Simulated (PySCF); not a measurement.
TDDFT excited states: C7H10

Species: 3-ethylidene-1,4-pentadiene, C7H10.
InChI=1S/C7H10/c1-4-7(5-2)6-3/h4-6H,1-2H2,3H3

Computed, not measured: TDDFT wB97X-D/def2-SVPD, vertical, gas phase, core orbitals frozen in the response in PySCF 2.14.0, density-fitted response routines. The structure is a single PBE0-D3(BJ)/def2-SVP conformer in the gas phase; no vibrational or solvent corrections. Torsions of this conformer, `[CH2:1]=[CH:2][C:3]([CH:4]=[CH2:5])=[CH:6][CH3:7]`: C1–C2–C3–C4 10°, C2–C3–C4–C5 -139°.

```tsv
state	E (eV)	E (hartree)	f	main configurations (H = HOMO, L = LUMO)
S1	5.21	0.1914	0.372	H→L (94%)
S2	5.83	0.2142	0.109	H→L+1 (89%)
S3	6.26	0.2301	0.321	H-1→L (89%)
S4	6.68	0.2456	0.015	H→L+2 (88%)
S5	7.03	0.2582	0.0050	H-3→L (86%)
S6	7.15	0.2626	0.0094	H→L+3 (43%), H→L+4 (35%)
S7	7.22	0.2655	0.027	H→L+4 (37%), H→L+3 (35%), H-2→L (11%)
S8	7.43	0.2731	0.047	H-2→L (42%), H-1→L+1 (22%), H→L+4 (11%)
S9	7.59	0.2789	0.139	H-1→L+1 (68%), H-2→L (12%)
S10	7.75	0.2848	0.0088	H-4→L (54%), H→L+6 (12%)
```

Triplets, Tamm–Dancoff:

```tsv
state	E (eV)	λ (nm)	main configurations (H = HOMO, L = LUMO)
T1	3.04	407.3	H→L (90%)
T2	4.10	302.7	H→L+1 (43%), H-1→L (36%), H-1→L+1 (8%)
T3	4.99	248.5	H-1→L+1 (44%), H-2→L (28%)
T4	5.86	211.5	H→L+1 (49%), H-1→L (47%)
```

The lowest singlet comes at 238 nm (502 kJ/mol) in the ultraviolet; it is strong; its leading configuration is HOMO→LUMO (94%). The lowest level is also the most intense of those listed (f = 0.372). Löwdin shares by element: HOMO carbon 68% or more (atoms not listed hold the other 32%); LUMO carbon 66% or more (atoms not listed hold the other 34%). The oscillator strengths of these states sum to 1.052; summed over the whole spectrum of an exact calculation they would give the number of electrons, 52 (Thomas–Reiche–Kuhn). Weighted by f, the mean energy of these states is 6.13 eV. The listed states span 2.54 eV, and the widest gap between neighbours is 0.62 eV (S1 to S2). The vertical ionisation energy (ΔSCF) is 8.16 eV, 0.42 eV above S10. Only the lowest 10 singlets were computed, as vertical energies without vibronic structure.

The TDDFT wB97X-D/def2-SVPD run behind this (17 atoms in its input) took 67 s (wall time) on one thread (processor not recorded).
